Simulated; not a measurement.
Reaction (redistribution): `FB([SiH3])[SeH]` + `[OH][AlH][CH2]Br` → `[OH][AlH][CH2][SeH]` + `FB([SiH3])Br`

Isolated molecules relaxed with PBE0-D4/def2-TZVP; ΔE leaves out vibrations. CBS: MP2 limit from def2 TZ/QZ plus the TZ coupled-cluster correction, frozen cores. For Br, Se outer-core shells are correlated without core-valence functions, which leaves a few kJ/mol of doubt a bond. Scalar relativity is left out up to krypton. Each species was taken in one conformer, which may not be the lowest. Close contacts that the SMILES don't draw, and that count in the energies: Br···Al 2.72 Å in `[OH][AlH][CH2]Br`; Se···Al 2.72 Å in `[OH][AlH][CH2][SeH]`.

```
              species  CCSD(T)/CBS(def2) energy (Eh)
    `FB([SiH3])[SeH]`                    -2816.83682
   `[OH][AlH][CH2]Br`                    -2931.02674
`[OH][AlH][CH2][SeH]`                    -2759.01210
       `FB([SiH3])Br`                    -2988.86296
```

(1) Work out ΔE.

Largest T1 diagnostic among the species: 0.013.

Answers

(1) ΔE = (-2759.01210) + (-2988.86296) − (-2816.83682) − (-2931.02674) = -0.01150 Eh = -7.2 kcal/mol.

Wall-clock times of runs on species here (7 to 9 atoms): PBE0-D4/def2-TZVP relaxation (4 runs), 19 to 91 s each; PBE0-D4/def2-TZVP vibrational analysis (2 runs), 72 s to 2 min each. They ran on 2 to 4 threads of various Arm Neoverse and Intel Xeon processors (where recorded). Some hosts were shared, so the times are rough. The program was a development build.
